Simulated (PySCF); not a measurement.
Al(H)2(Me)(AsH3) (CH8AlAs), SMILES [AsH3].[AlH2][CH3] (of its parts, which are bonded in the computed structure), neutral, multiplicity 1.

Coordinates come from a PBE0-D3(BJ)/def2-SVP optimisation.

Two levels are set side by side: TDA-PBE/def2-SVPD (PySCF) and TDA-B3LYP/def2-SVPD (PySCF). Vertical, same geometry. The lowest singlet is HOMO→LUMO 73 %, HOMO→LUMO+1 22 % with PBE and HOMO→LUMO 95 % with the other functional; states are paired by order. Differences are taken from unrounded values.

```tsv
quantity	TDA-B3LYP
lowest singlet excitation (eV)	5.89
lowest triplet excitation (TDA) (eV)	5.67
first bright state (f over 0.05) (eV)	6.99
its oscillator strength	0.17
```

What does TDA-PBE give, and how far is it from TDA-B3LYP? (Estimate from the structure and the level; the computed values follow.)


| quantity | TDA-PBE | TDA-PBE minus TDA-B3LYP |
|---|---|---|
| lowest singlet excitation (eV) | 5.20 | -0.69 |
| lowest triplet excitation (TDA) (eV) | 5.03 | -0.64 |
| first bright state (f over 0.05) (eV) | 5.61 | -1.39 |
| its oscillator strength | 0.06 | -0.11 |

A lower first singlet is the usual sign of a functional without exact exchange. Differences between two approximate levels are no errors against the true value.

Rough cost on one machine, each run with all the roots and properties that it gave: TDA-B3LYP against TDA-PBE within a factor of 2.
